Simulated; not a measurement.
Problem. Charge is removed step by step from the 5p down level of neutral samarium, starting from [Kr] 4d10 4f6 5s2 5p(up 3, down 3) 6s2. All-electron calculation, scalar-relativistic Kohn-Sham, PBE, spin-polarised, spherical densities, finite nucleus; open shells are filled with parallel spins first (spin-orbit coupling, left out, can overturn this in heavy ions); Fermi nuclear charge, rms radius 5.0819 fm. Program: a radial shooting solver on a logarithmic mesh with Libxc functionals. At the starting occupation the eigenvalue is -21.892 eV. Estimate the energy to remove one whole electron from this level, the eigenvalue at the end, and how far E(n) bends from a straight line.

Solution. Delta-SCF 26.589 eV; final eigenvalue -31.568 eV; the deviation from the straight line is -1.212 eV at 0.5 electron removed, the largest on the grid computed. Slater's transition state (half an electron removed) gives 26.555 eV. Integrating minus the eigenvalue over the occupation (Janak's theorem) gives 26.612 eV. In this scalar-relativistic scheme the density is built from large components alone, so the theorem holds only approximately. The mean slope of the eigenvalue, de/dn, is 9.68 eV per electron.

Cost: 9 timed runs behind this took 0.28 to 0.5 s of wall time each (median 0.46 s), on one thread (processor not recorded).
